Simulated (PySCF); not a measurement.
PySCF input for C5H6O, SMILES C=C1C=COC1, PBE/def2-TZVP. Geometry: B3LYP-D3(BJ)/def2-SVP. One conformer was computed; it need not be the lowest.

```python
import numpy as np
from pyscf import gto, scf, dft, lo
from pyscf.data import radii
from pyscf.prop.polarizability import rks as pol

mol = gto.M(
    atom='''
    C     0.03521173   -2.15264156   -0.00000000
    C     0.05577925   -0.80885127   -0.00000000
    C     1.19721504    0.10043529   -0.00000000
    C     0.71591728    1.36115414   -0.00000000
    O    -0.63292175    1.45752882    0.00000000
    C    -1.15587622    0.11278204    0.00000000
    H     0.96314131   -2.72881227   -0.00000000
    H    -0.90413312   -2.71134434    0.00000000
    H     2.24542813   -0.18989241   -0.00000000
    H     1.24603194    2.31429740   -0.00000000
    H    -1.78828839   -0.01087536   -0.89438367
    H    -1.78828839   -0.01087536    0.89438367
    ''',
    basis='def2-TZVP',
    charge=0,
    spin=0,
    symmetry=True,
    max_memory=1600,
    verbose=4,
)
mf = dft.RKS(mol, xc='pbe').density_fit(auxbasis='def2-universal-jkfit')
mf.grids.level = 3
mf.conv_tol = 1e-10
mf.max_cycle = 100
mf.kernel()
mf.analyze()

# [left out here: the lines that compute and print the populations, bond orders and multipoles]
```

Output:

```
PySCF version 2.14.0

[INPUT] verbose = 4
[INPUT] num. atoms = 12
[INPUT] num. electrons = 44
[INPUT] charge = 0
[INPUT] spin (= nelec alpha-beta = 2S) = 0
[INPUT] symmetry True subgroup None
[INPUT] Mole.unit = angstrom
[INPUT] Symbol           X                Y                Z      unit          X                Y                Z       unit  Magmom
[INPUT]  1 C      0.035211730000  -2.152641560000   0.000000000000 AA    0.066540526072  -4.067902992756   0.000000000000 Bohr   0.0
[INPUT]  2 C      0.055779250000  -0.808851270000   0.000000000000 AA    0.105407505934  -1.528507375807   0.000000000000 Bohr   0.0
[INPUT]  3 C      1.197215040000   0.100435290000   0.000000000000 AA    2.262408537810   0.189795191341   0.000000000000 Bohr   0.0
[INPUT]  4 C      0.715917280000   1.361154140000   0.000000000000 AA    1.352887587044   2.572208537918   0.000000000000 Bohr   0.0
[INPUT]  5 O     -0.632921750000   1.457528820000   0.000000000000 AA   -1.196048765780   2.754330288460   0.000000000000 Bohr   0.0
[INPUT]  6 C     -1.155876220000   0.112782040000   0.000000000000 AA   -2.184289489698   0.213127167370   0.000000000000 Bohr   0.0
[INPUT]  7 H      0.963141310000  -2.728812270000   0.000000000000 AA    1.820073295155  -5.156707835653   0.000000000000 Bohr   0.0
[INPUT]  8 H     -0.904133120000  -2.711344340000   0.000000000000 AA   -1.708563976949  -5.123698231990   0.000000000000 Bohr   0.0
[INPUT]  9 H      2.245428130000  -0.189892410000   0.000000000000 AA    4.243244198094  -0.358844648034   0.000000000000 Bohr   0.0
[INPUT] 10 H      1.246031940000   2.314297400000   0.000000000000 AA    2.354659109060   4.373388256793   0.000000000000 Bohr   0.0
[INPUT] 11 H     -1.788288390000  -0.010875360000  -0.894383670000 AA   -3.379375288839  -0.020551451906  -1.690140186583 Bohr   0.0
[INPUT] 12 H     -1.788288390000  -0.010875360000   0.894383670000 AA   -3.379375288839  -0.020551451906   1.690140186583 Bohr   0.0

nuclear repulsion = 220.117951366476
point group symmetry = Cs
symmetry origin: [-1.71793287e-09  2.57689929e-09  0.00000000e+00]
symmetry axis x: [ 1.00000000e+00 -5.97116963e-10  1.48876720e-18]
symmetry axis y: [-5.97116963e-10 -1.00000000e+00  1.77430241e-22]
symmetry axis z: [1.75512441e-18 1.77843832e-22 1.00000000e+00]
num. orbitals of irrep A' = 152
num. orbitals of irrep A" = 70
number of shells = 90
number of NR pGTOs = 324
number of NR cGTOs = 222
basis = def2-TZVP
ecp = {}


[settings echo left out]
init E= -269.715448772328
HOMO (A") = -0.2584902681035  LUMO (A") = -0.116198306733647  gap/eV = 3.87196
cycle= 1 E= -268.984498745927  delta_E= 0.731  |g|= 0.671  |ddm|= 2.76
HOMO (A") = -0.0851069335849255  LUMO (A") = 0.00733252602783291  gap/eV = 2.51541
cycle= 2 E= -268.785562756963  delta_E= 0.199  |g|= 1.16  |ddm|= 1.58
HOMO (A") = -0.168981156009284  LUMO (A") = -0.0425234671382249  gap/eV = 3.44109
cycle= 3 E= -269.072648000928  delta_E= -0.287  |g|= 0.211  |ddm|= 1.13
HOMO (A") = -0.181804704402994  LUMO (A") = -0.0583722831895478  gap/eV = 3.35877
cycle= 4 E= -269.082028791705  delta_E= -0.00938  |g|= 0.0919  |ddm|= 0.217
HOMO (A") = -0.178705906004995  LUMO (A") = -0.0545681143889724  gap/eV = 3.37796
cycle= 5 E= -269.083680009319  delta_E= -0.00165  |g|= 0.0541  |ddm|= 0.104
HOMO (A") = -0.177220082725465  LUMO (A") = -0.0533322309000182  gap/eV = 3.37116
cycle= 6 E= -269.084368173875  delta_E= -0.000688  |g|= 0.0147  |ddm|= 0.0475
HOMO (A") = -0.177407586244517  LUMO (A") = -0.0534870956678004  gap/eV = 3.37205
cycle= 7 E= -269.084409839468  delta_E= -4.17e-05  |g|= 0.00792  |ddm|= 0.0171
HOMO (A") = -0.177492942453983  LUMO (A") = -0.0536080273793784  gap/eV = 3.37108
cycle= 8 E= -269.084425590523  delta_E= -1.58e-05  |g|= 0.000877  |ddm|= 0.00561
HOMO (A") = -0.177494271757455  LUMO (A") = -0.0535952666133561  gap/eV = 3.37146
cycle= 9 E= -269.084425764874  delta_E= -1.74e-07  |g|= 0.000392  |ddm|= 0.000968
HOMO (A") = -0.177489790984994  LUMO (A") = -0.0535928101907482  gap/eV = 3.37141
cycle= 10 E= -269.084425799439  delta_E= -3.46e-08  |g|= 8.05e-05  |ddm|= 0.000308
HOMO (A") = -0.177490869603466  LUMO (A") = -0.0535946144822278  gap/eV = 3.37139
cycle= 11 E= -269.084425801266  delta_E= -1.83e-09  |g|= 1.67e-05  |ddm|= 9.69e-05
HOMO (A") = -0.177490697131624  LUMO (A") = -0.0535939088997005  gap/eV = 3.37140
cycle= 12 E= -269.084425801311  delta_E= -4.52e-11  |g|= 1.19e-05  |ddm|= 1.85e-05
HOMO (A") = -0.177490238651001  LUMO (A") = -0.0535937628981291  gap/eV = 3.37139
cycle= 13 E= -269.084425801342  delta_E= -3.12e-11  |g|= 2.09e-06  |ddm|= 8.1e-06
HOMO (A") = -0.177490803042702  LUMO (A") = -0.0535942413946079  gap/eV = 3.37140
Extra cycle  E= -269.08442580134  delta_E= 2.27e-12  |g|= 3.32e-06  |ddm|= 4.97e-06
converged SCF energy = -269.08442580134
**** SCF Summaries ****
Total Energy =                        -269.084425801340103
Nuclear Repulsion Energy =             220.117951366475694
One-electron Energy =                 -799.872805753573175
[...]
pop of  2 C 2px           1.07949
pop of  2 C 2py           1.01879
pop of  2 C 2pz           1.10214
pop of  2 C 3px           0.00357
pop of  2 C 3py           0.00533
pop of  2 C 3pz           0.00384
pop of  2 C 4px           0.00076
pop of  2 C 4py           0.00112
pop of  2 C 4pz           0.00020
pop of  2 C 3dxy          0.00136
pop of  2 C 3dyz          0.00107
pop of  2 C 3dz^2         0.00217
pop of  2 C 3dxz          0.00051
pop of  2 C 3dx2-y2       0.00094
pop of  2 C 4dxy          0.00028
pop of  2 C 4dyz          0.00005
pop of  2 C 4dz^2         0.00016
pop of  2 C 4dxz          0.00012
pop of  2 C 4dx2-y2       0.00055
pop of  2 C 4f-3          0.00054
pop of  2 C 4f-2          0.00003
pop of  2 C 4f-1          0.00038
pop of  2 C 4f+0          0.00037
pop of  2 C 4f+1          0.00073
pop of  2 C 4f+2          0.00005
pop of  2 C 4f+3          0.00043
pop of  3 C 1s            1.99985
pop of  3 C 2s            0.97561
pop of  3 C 3s            0.00518
pop of  3 C 4s            0.00059
pop of  3 C 5s            0.00011
pop of  3 C 2px           0.81360
pop of  3 C 2py           1.10228
pop of  3 C 2pz           0.98921
pop of  3 C 3px           0.00957
pop of  3 C 3py           0.00603
pop of  3 C 3pz           0.00217
pop of  3 C 4px           0.00053
pop of  3 C 4py           0.00080
pop of  3 C 4pz           0.00035
pop of  3 C 3dxy          0.00196
pop of  3 C 3dyz          0.00098
pop of  3 C 3dz^2         0.00210
pop of  3 C 3dxz          0.00398
pop of  3 C 3dx2-y2       0.00213
pop of  3 C 4dxy          0.00063
pop of  3 C 4dyz          0.00003
pop of  3 C 4dz^2         0.00015
pop of  3 C 4dxz          0.00011
pop of  3 C 4dx2-y2       0.00030
pop of  3 C 4f-3          0.00009
pop of  3 C 4f-2          0.00003
pop of  3 C 4f-1          0.00083
pop of  3 C 4f+0          0.00042
pop of  3 C 4f+1          0.00052
pop of  3 C 4f+2          0.00002
pop of  3 C 4f+3          0.00091
pop of  4 O 1s            1.99993
pop of  4 O 2s            1.62100
pop of  4 O 3s            0.00459
pop of  4 O 4s            0.00044
pop of  4 O 5s            0.00002
pop of  4 O 2px           1.36113
pop of  4 O 2py           1.50580
pop of  4 O 2pz           1.77891
pop of  4 O 3px           0.00506
pop of  4 O 3py           0.00426
pop of  4 O 3pz           0.00370
pop of  4 O 4px           0.00009
pop of  4 O 4py           0.00011
pop of  4 O 4pz           0.00030
pop of  4 O 3dxy          0.00163
pop of  4 O 3dyz          0.00120
pop of  4 O 3dz^2         0.00272
pop of  4 O 3dxz          0.00128
pop of  4 O 3dx2-y2       0.00351
pop of  4 O 4dxy          0.00010
pop of  4 O 4dyz          0.00008
pop of  4 O 4dz^2         0.00030
pop of  4 O 4dxz          0.00005
pop of  4 O 4dx2-y2       0.00012
pop of  4 O 4f-3          0.00003
pop of  4 O 4f-2          0.00002
pop of  4 O 4f-1          0.00013
pop of  4 O 4f+0          0.00014
pop of  4 O 4f+1          0.00018
pop of  4 O 4f+2          0.00002
pop of  4 O 4f+3          0.00028
pop of  5 C 1s            1.99985
pop of  5 C 2s            1.01652
pop of  5 C 3s            0.00360
pop of  5 C 4s            0.00069
pop of  5 C 5s            0.00005
pop of  5 C 2px           1.05362
pop of  5 C 2py           0.78077
pop of  5 C 2pz           1.14499
pop of  5 C 3px           0.00387
pop of  5 C 3py           0.00674
pop of  5 C 3pz           0.00345
pop of  5 C 4px           0.00053
pop of  5 C 4py           0.00041
pop of  5 C 4pz           0.00040
pop of  5 C 3dxy          0.00183
pop of  5 C 3dyz          0.00230
pop of  5 C 3dz^2         0.00173
pop of  5 C 3dxz          0.00143
pop of  5 C 3dx2-y2       0.00135
pop of  5 C 4dxy          0.00015
pop of  5 C 4dyz          0.00001
pop of  5 C 4dz^2         0.00021
pop of  5 C 4dxz          0.00023
pop of  5 C 4dx2-y2       0.00051
pop of  5 C 4f-3          0.00021
pop of  5 C 4f-2          0.00008
pop of  5 C 4f-1          0.00010
pop of  5 C 4f+0          0.00004
pop of  5 C 4f+1          0.00117
pop of  5 C 4f+2          0.00014
pop of  5 C 4f+3          0.00028
pop of  6 H 1s            0.86970
pop of  6 H 2s            0.00443
pop of  6 H 3s            0.00253
pop of  6 H 2px           0.00047
pop of  6 H 2py           0.00022
pop of  6 H 2pz           0.00036
pop of  7 H 1s            0.87463
pop of  7 H 2s            0.00430
pop of  7 H 3s            0.00245
pop of  7 H 2px           0.00047
pop of  7 H 2py           0.00023
pop of  7 H 2pz           0.00039
pop of  8 H 1s            0.85627
pop of  8 H 2s            0.00475
pop of  8 H 3s            0.00286
pop of  8 H 2px           0.00065
pop of  8 H 2py           0.00011
pop of  8 H 2pz           0.00027
pop of  9 H 1s            0.85134
pop of  9 H 2s            0.00624
pop of  9 H 3s            0.00323
pop of  9 H 2px           0.00032
pop of  9 H 2py           0.00067
pop of  9 H 2pz           0.00020
pop of  10 H 1s           0.85670
pop of  10 H 2s           0.00481
pop of  10 H 3s           0.00292
pop of  10 H 2px          0.00028
pop of  10 H 2py          0.00022
pop of  10 H 2pz          0.00051
pop of  11 H 1s           0.85670
pop of  11 H 2s           0.00481
pop of  11 H 3s           0.00292
pop of  11 H 2px          0.00028
pop of  11 H 2py          0.00022
pop of  11 H 2pz          0.00051
 [note: PySCF takes these on meta-Lowdin orbitals]
 ** Mulliken atomic charges  **
charge of    0C =     -0.33132
charge of    1C =      0.01282
charge of    2C =     -0.21805
charge of    3C =      0.07892
charge of    4O =     -0.29713
charge of    5C =     -0.02725
charge of    6H =      0.12230
charge of    7H =      0.11753
charge of    8H =      0.13509
charge of    9H =      0.13799
charge of   10H =      0.13455
charge of   11H =      0.13455
Dipole moment(X, Y, Z, Debye):  0.07681,  0.12035, -0.00000
Mulliken charges [-0.3427  0.0479 -0.1851  0.0017 -0.2055 -0.0109  0.1134  0.1109  0.1136
  0.1281  0.1143  0.1143] spin [0. 0. 0. 0. 0. 0. 0. 0. 0. 0. 0. 0.]
lowdin charges [-0.2204 -0.2133 -0.167  -0.2482  0.2555 -0.215   0.1256  0.1233  0.1452
  0.1361  0.139   0.139 ] spin [0. 0. 0. 0. 0. 0. 0. 0. 0. 0. 0. 0.]
meta_lowdin charges [-0.3313  0.0128 -0.218   0.0789 -0.2971 -0.0273  0.1223  0.1175  0.1351
  0.138   0.1345  0.1345] spin [0. 0. 0. 0. 0. 0. 0. 0. 0. 0. 0. 0.]
IAO charges [-0.3818  0.0044 -0.2495  0.0547 -0.3057 -0.0825  0.1508  0.1457  0.165
  0.1691  0.1649  0.1649] spin [0. 0. 0. 0. 0. 0. 0. 0. 0. 0. 0. 0.]
bond order C1-C2: Mayer 1.710, Wiberg (Lowdin) 1.982
bond order C1-C3: Mayer 0.029, Wiberg (Lowdin) 0.222
bond order C2-C3: Mayer 1.116, Wiberg (Lowdin) 1.251
bond order C1-C4: Mayer 0.101, Wiberg (Lowdin) 0.102
bond order C2-C4: Mayer 0.030, Wiberg (Lowdin) 0.294
bond order C3-C4: Mayer 1.710, Wiberg (Lowdin) 1.874
bond order C2-O5: Mayer -0.004, Wiberg (Lowdin) 0.121
bond order C3-O5: Mayer 0.077, Wiberg (Lowdin) 0.234
bond order C4-O5: Mayer 1.143, Wiberg (Lowdin) 1.637
bond order C1-C6: Mayer 0.026, Wiberg (Lowdin) 0.198
bond order C2-C6: Mayer 1.040, Wiberg (Lowdin) 1.124
bond order C3-C6: Mayer -0.016, Wiberg (Lowdin) 0.192
bond order C4-C6: Mayer 0.038, Wiberg (Lowdin) 0.223
bond order O5-C6: Mayer 0.976, Wiberg (Lowdin) 1.342
bond order C1-H7: Mayer 0.955, Wiberg (Lowdin) 0.887
bond order C2-H7: Mayer 0.005, Wiberg (Lowdin) 0.118
bond order C1-H8: Mayer 0.959, Wiberg (Lowdin) 0.889
bond order C2-H8: Mayer 0.001, Wiberg (Lowdin) 0.117
bond order C3-H9: Mayer 0.951, Wiberg (Lowdin) 0.839
bond order C4-H9: Mayer 0.007, Wiberg (Lowdin) 0.104
bond order C4-H10: Mayer 0.957, Wiberg (Lowdin) 0.867
bond order C6-H11: Mayer 0.927, Wiberg (Lowdin) 0.867
bond order C6-H12: Mayer 0.927, Wiberg (Lowdin) 0.867
dipole / D [ 0.0768  0.1203 -0.    ] traceless quadrupole (Buckingham) / D A [[ 5.3187  3.8137 -0.    ]
 [ 3.8137 -1.2007 -0.    ]
 [-0.     -0.     -4.1179]]
ESP charges [-0.8521  0.5338 -0.5997  0.1472 -0.2848  0.0121  0.2708  0.2292  0.2396
  0.1354  0.0843  0.0843]
Isotropic polarizability 64.8986868869
Polarizability anisotropy 45.5133929493
```

The calculation finished and met its thresholds.
